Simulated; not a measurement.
All-electron atom: the curium ion Cm65+ in [Ar] 3d10 4s2 4p1. All-electron calculation, non-relativistic Kohn-Sham, TPSS, spin-polarised, spherical densities, point nucleus; open shells are filled with parallel spins first (spin-orbit coupling, left out, can overturn this in heavy ions); meta-GGA in the generalised Kohn-Sham scheme; relativity is left out, which matters for an element this heavy. Program: a radial shooting solver on a logarithmic mesh with Libxc functionals.

Normalised radial functions P(r) = r R(r), r in bohr:

r,3p up,3d down
0.001351,0.0153,0.0001
0.001717,0.0243,0.0003
0.002165,0.0378,0.0005
0.002753,0.0593,0.0010
0.0035,0.0925,0.0021
0.004449,0.1427,0.0042
0.00561,0.2145,0.0081
0.007132,0.3217,0.0158
0.009067,0.4725,0.0305
0.01153,0.6754,0.0580
0.01454,0.9224,0.1060
0.01848,1.2161,0.1928
0.02349,1.5047,0.3398
0.02986,1.7021,0.5757
0.03766,1.6837,0.9141
0.04788,1.3060,1.3881
0.06086,0.4766,1.9535
0.07737,-0.7251,2.5028
0.09758,-1.9368,2.8489
0.124,-2.7636,2.8291
0.1577,-2.7837,2.3515
0.2005,-2.0610,1.5665
0.2528,-1.1231,0.8117
0.3214,-0.4083,0.2913
0.4086,-0.0919,0.0670
0.5194,-0.0113,0.0087
0.655,-0.0007,0.0006
0.8327,0.0000,0.0000

3p up: eigenvalue -8405.4 eV, 1 radial node at r = 0.0674 bohr, <r> = 0.151 bohr, 90 % of the charge inside 0.223 bohr. 3d down: eigenvalue -7908.9 eV, 0 radial nodes, <r> = 0.130 bohr, 90 % of the charge inside 0.199 bohr.

The calculation behind this needed 0.12 s of wall time on one thread (processor not recorded).
